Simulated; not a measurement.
Molecular dynamics of H₉C₃NO₆

Input file:

```yaml
accuracy: low
crystal:
  lattice:
    - [7.145264, 0.0, 0.0]
    - [0.0, 7.145264, 0.0]
    - [0.0, 0.0, 7.145264]
  atoms:
    - { symbol: "N", position: [0.42596826, 0.23834454, 0.83642617] }
    - { symbol: H, position: [0.53985355, 0.15631905, 0.86158525] }
    - { symbol: H, position: [0.42607959, 0.27084411, 0.69719897] }
    - { symbol: H, position: [0.44052798, 0.35790232, 0.91530937] }
    - { symbol: "N", position: [0.14964257, 0.10845996, 0.07339175] }
    - { symbol: H, position: [0.24923833, 0.14362117, -0.03677255] }
    - { symbol: H, position: [0.19658966, -0.00669638, 0.14396376] }
    - { symbol: H, position: [0.02058117, 0.0799955, 0.01927445] }
    - { symbol: O, position: [-0.07695398, 0.93177679, 0.54076728] }
    - { symbol: C, position: [0.10093762, 0.98978816, 0.55811364] }
    - { symbol: O, position: [0.23782005, 0.89073471, 0.53213981] }
    - { symbol: H, position: [-0.08241778, 0.79981888, 0.49626503] }
    - { symbol: H, position: [0.10723192, 1.13951212, 0.59962378] }
    - { symbol: O, position: [-0.05281037, 0.63322641, 0.95259023] }
    - { symbol: C, position: [0.10175919, 0.63886804, 0.84884943] }
    - { symbol: O, position: [0.15885955, 0.51629186, 0.74362591] }
    - { symbol: H, position: [-0.11417652, 0.5085679, 0.95450513] }
    - { symbol: H, position: [0.17534953, 0.77344699, 0.8704849] }
    - { symbol: O, position: [0.51769113, 0.63271805, 0.68784225] }
    - { symbol: C, position: [0.57242409, 0.76937143, 0.79888776] }
    - { symbol: O, position: [0.47515894, 0.85569907, 0.91083919] }
    - { symbol: H, position: [0.38078062, 0.60033185, 0.70217281] }
    - { symbol: H, position: [0.72272076, 0.79823687, 0.77871881] }
    - { symbol: O, position: [0.60455259, -0.09952563, 0.26337232] }
    - { symbol: C, position: [0.55508091, 0.03600615, 0.38293265] }
    - { symbol: O, position: [0.46947397, 0.17724425, 0.34587081] }
    - { symbol: H, position: [0.55524579, -0.08350075, 0.13389032] }
    - { symbol: H, position: [0.60919545, 0.0018597, 0.52378519] }
    - { symbol: O, position: [0.85868716, 0.5502354, 0.42492972] }
    - { symbol: C, position: [0.72924904, 0.50295143, 0.29580137] }
    - { symbol: O, position: [0.75765661, 0.39316939, 0.16773549] }
    - { symbol: H, position: [0.9812115, 0.47677735, 0.38751166] }
    - { symbol: H, position: [0.59576277, 0.57708647, 0.31915067] }
    - { symbol: O, position: [0.14232197, 0.39037417, 0.29794267] }
    - { symbol: C, position: [0.25519726, 0.52805306, 0.25541564] }
    - { symbol: O, position: [0.35399378, 0.53628181, 0.11397066] }
    - { symbol: H, position: [0.14324327, 0.22661293, 0.1690564] }
    - { symbol: H, position: [0.25458268, 0.64615018, 0.36052383] }
basis:
  ecutwfc: 420.0
kpoints:
  mp_grid: { grid: [1, 1, 1] }
hamiltonian:
  xc: pbe
  dispersion: d3bj
scf:
  occupations: { method: fermi_dirac, width: 0.02 }
  lower_state_search: "off"
md:
  timestep: 0.5
  n_steps: 300
  ensemble: nvt_langevin
  temperature: 1000.0
  initial_velocities: maxwell_boltzmann
  seed: 228593
  friction: 0.02
  masses: [{ species: H, mass: 2.014 }]
```

Run as:

```bash
$ dft run input.yaml --threads 1 --pin off --max-ram 3072MiB --backend cpu --events-out ev --progress --plain --runs-dir out
```

It starts from a partly relaxed structure (largest force component 0.86 eV/Å).

Output, in part (step lines):

```
md step     0: t =     0.00 fs  T =   973.7 K  F+E_penalty+E_count = -9369.13681994 eV  E_kin = 4.782620 eV  (10 SCF iters)
md step     1: t =     0.50 fs  T =   974.0 K  F+E_penalty+E_count = -9369.09225357 eV  E_kin = 4.783929 eV  (9 SCF iters)
md step     2: t =     1.00 fs  T =   971.2 K  F+E_penalty+E_count = -9368.94418623 eV  E_kin = 4.770559 eV  (9 SCF iters)
md step     3: t =     1.50 fs  T =   928.6 K  F+E_penalty+E_count = -9368.71426958 eV  E_kin = 4.561414 eV  (9 SCF iters)
md step     4: t =     2.00 fs  T =   865.6 K  F+E_penalty+E_count = -9368.43047110 eV  E_kin = 4.251902 eV  (9 SCF iters)
md step     5: t =     2.50 fs  T =   811.8 K  F+E_penalty+E_count = -9368.12282861 eV  E_kin = 3.987574 eV  (6 SCF iters)
md step     6: t =     3.00 fs  T =   723.3 K  F+E_penalty+E_count = -9367.83454728 eV  E_kin = 3.553005 eV  (7 SCF iters)
md step     7: t =     3.50 fs  T =   685.7 K  F+E_penalty+E_count = -9367.59678688 eV  E_kin = 3.368054 eV  (6 SCF iters)
[... lines left out ...]
```

The steps, from the saved trajectory:

| time (fs) | T (K) | potential energy less start (eV) |
| --- | --- | --- |
| 0.0 | 974 | 0.000 |
| 5.0 | 636 | 1.921 |
| 10.0 | 532 | 2.273 |
| 15.0 | 662 | 2.248 |
| 20.0 | 703 | 2.678 |
| 25.0 | 646 | 3.113 |
| 30.0 | 819 | 2.619 |
| 35.0 | 638 | 3.089 |
| 40.0 | 778 | 2.547 |
| 45.0 | 814 | 3.095 |
| 50.0 | 682 | 4.047 |
| 55.0 | 801 | 3.174 |
| 60.0 | 781 | 3.271 |
| 65.0 | 767 | 3.930 |
| 70.0 | 850 | 3.462 |
| 75.0 | 931 | 2.338 |
| 80.0 | 659 | 3.413 |
| 85.0 | 836 | 2.907 |
| 90.0 | 840 | 3.428 |
| 95.0 | 882 | 3.410 |
| 100.0 | 1046 | 3.089 |
| 105.0 | 860 | 3.905 |
| 110.0 | 863 | 4.327 |
| 115.0 | 1016 | 3.473 |
| 120.0 | 900 | 3.960 |
| 125.0 | 1123 | 3.541 |
| 130.0 | 967 | 4.326 |
| 135.0 | 905 | 4.745 |
| 140.0 | 1065 | 4.131 |
| 145.0 | 1082 | 4.150 |
| 150.0 | 954 | 4.640 |

The run went to its last step. A run of 0.15 ps of so small a system gives no equilibrium averages. Limits of this set-up: coarse k mesh, low accuracy level.

Mean squared displacements from the first frame to the last, about the centre of mass: N 0.11 Å², H 1.18 Å², O 0.42 Å², C 0.29 Å².

Last frame:

```xyz
38
Lattice="7.1453 0.0000 0.0000 0.0000 7.1453 0.0000 0.0000 0.0000 7.1453" Properties=species:S:1:pos:R:3
N 2.951 1.442 5.707
H 3.595 1.415 4.884
H 2.523 2.301 5.843
H 3.533 0.907 6.543
N 0.897 0.912 0.683
H 0.822 1.307 -0.412
H 1.849 0.771 0.999
H 0.291 0.038 0.838
O -0.217 6.539 2.728
C 0.870 6.691 3.627
O 1.800 5.996 3.682
H -0.208 5.577 2.402
H 0.569 7.678 4.043
O -0.272 4.834 7.189
C 0.505 4.925 6.094
O 0.987 3.994 5.343
H -1.726 3.255 7.250
H 1.028 5.951 5.987
O 3.724 4.504 5.533
C 3.838 5.209 6.628
O 2.903 5.755 7.344
H 2.695 4.354 5.371
H 4.895 5.432 6.943
O 4.189 -0.804 2.460
C 4.047 0.417 2.937
O 3.160 1.174 2.464
H 3.487 -0.821 1.711
H 4.691 0.737 3.792
O 5.549 4.278 2.518
C 5.160 3.215 2.206
O 5.106 2.614 0.976
H 7.945 3.265 3.410
H 4.677 2.385 2.855
O 0.814 2.952 2.509
C 1.980 3.313 1.917
O 2.109 3.377 0.752
H 0.392 1.387 1.383
H 2.693 3.867 2.550
```

Run time: 8.4 min on 1 thread of Intel(R) Xeon(R) Platinum 8488C (Sapphire Rapids), with other jobs on the host, peak memory 0.47 GiB.
